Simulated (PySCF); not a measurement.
Lowest triplet excitation (TDA) (eV) of eight compounds of closed-shell metals: TDA-PBE beside TDA-CAM-B3LYP, computed with PySCF for isolated molecules in the bases named; differences from unrounded values. The eight are the first of their class met in an unordered collection, after screening for sound electronic states; none was chosen by its value. Each molecule has one DFT geometry for both levels.

| molecule | basis | TDA-CAM-B3LYP | TDA-PBE | difference |
|---|---|---|---|---|
| C₂H₆SZn, SMILES C[CH2][Zn][SH] | def2-SVPD | 5.08 | 4.54 | -0.53 |
| CH₆AlOP, SMILES [OH][Al]([PH2])[CH3] | def2-SVPD | 4.92 | 4.39 | -0.53 |
| Cl2GaHSe, SMILES [Cl][Ga]([Cl])[SeH] | def2-SVPD | 4.46 | 3.86 | -0.60 |
| Ga(F)(OH)2(OH2) (FGaH₄O₃), SMILES O.[OH][Ga]([OH])[F] (of its parts, which are bonded in the computed structure), neutral, multiplicity 1 | def2-SVPD | 6.35 | 5.20 | -1.15 |
| Al(F)(Me)(NCO) (C2H3AlFNO), SMILES [CH3][Al]([F])[N]=C=O | def2-SVPD | 6.20 | 5.55 | -0.65 |
| Ga(Br)(Me)(NH2) (CH5BrGaN), SMILES [CH3][Ga]([NH2])[Br] | def2-SVPD | 5.44 | 4.69 | -0.75 |
| C2H3Cl2Ga, SMILES C=[CH][Ga]([Cl])[Cl] | def2-SVPD | 4.02 | 4.06 | 0.04 |
| Al(Cl)2(NHMe) (CH4AlCl2N), SMILES [Cl][Al]([Cl])[NH]C | def2-SVPD | 5.10 | 4.14 | -0.97 |

TDA-PBE lies below TDA-CAM-B3LYP in 7 and above it in 1 of the eight; the mean signed difference is -0.64 and the largest -1.15 eV.
